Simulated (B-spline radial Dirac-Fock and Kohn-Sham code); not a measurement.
Compton profile of Ds³⁵⁺

System: darmstadtium as Ds³⁵⁺, [Xe] 4f14 5d7 (predicted ground configuration).

Level of theory: the impulse approximation on Dirac-Fock orbitals of the configuration average with a finite nucleus; a B-spline atomic structure program. pz is in atomic units of momentum; subshell profiles are per electron, for a selection of subshells; open shells are spread over both j values by their weights.

| pz | J total | J 3d3/2 | J 4d5/2 | J 4f7/2 | J 5d5/2 |
| --- | --- | --- | --- | --- | --- |
| 0 | 3.536 | 0.0193 | 0.0454 | 0.0344 | 0.0864 |
| 0.48 | 3.525 | 0.0193 | 0.0454 | 0.0344 | 0.0864 |
| 0.66 | 3.515 | 0.0193 | 0.0454 | 0.0344 | 0.0864 |
| 0.9 | 3.497 | 0.0193 | 0.0454 | 0.0344 | 0.0864 |
| 1.2 | 3.465 | 0.0193 | 0.0454 | 0.0344 | 0.0863 |
| 1.7 | 3.388 | 0.0193 | 0.0454 | 0.0344 | 0.0860 |
| 2.3 | 3.254 | 0.0193 | 0.0454 | 0.0344 | 0.0844 |
| 3.1 | 3.006 | 0.0193 | 0.0452 | 0.0343 | 0.0781 |
| 4.3 | 2.554 | 0.0192 | 0.0444 | 0.0343 | 0.0577 |
| 5.9 | 2.022 | 0.0192 | 0.0410 | 0.0338 | 0.0257 |
| 8.1 | 1.571 | 0.0191 | 0.0313 | 0.0313 | 0.00783 |
| 11 | 1.131 | 0.0185 | 0.0161 | 0.0244 | 0.00662 |
| 15 | 0.6913 | 0.0167 | 0.00458 | 0.0135 | 0.00271 |
| 21 | 0.3710 | 0.0121 | 0.00217 | 0.00424 | 0.000624 |
| 28 | 0.2031 | 0.00676 | 0.00184 | 0.000986 | 0.000555 |
| 39 | 0.09319 | 0.00221 | 0.000705 | 0.000110 | 0.000236 |

J(0) = 3.536. The 5p3/2 subshell gives the largest part, 12 %.

Mean momentum ⟨p⟩ by subshell (a.u.): 1s1/2 167, 2s1/2 58.9, 2p1/2 75.1, 2p3/2 51.2, 3s1/2 27.7, 3p1/2 32.9, 3p3/2 25.8, 3d3/2 30.9, 3d5/2 29.2, 4s1/2 15.0, 4p1/2 16.9, 4p3/2 14.2, 4d3/2 16.0, 4d5/2 15.4, 4f5/2 17.2, 4f7/2 16.9, 5s1/2 8.57, 5p1/2 9.34, 5p3/2 8.22, 5d3/2 8.91, 5d5/2 8.64.

Values without a named source are computed, but for edge energies of neutral atoms, which are taken from tables.
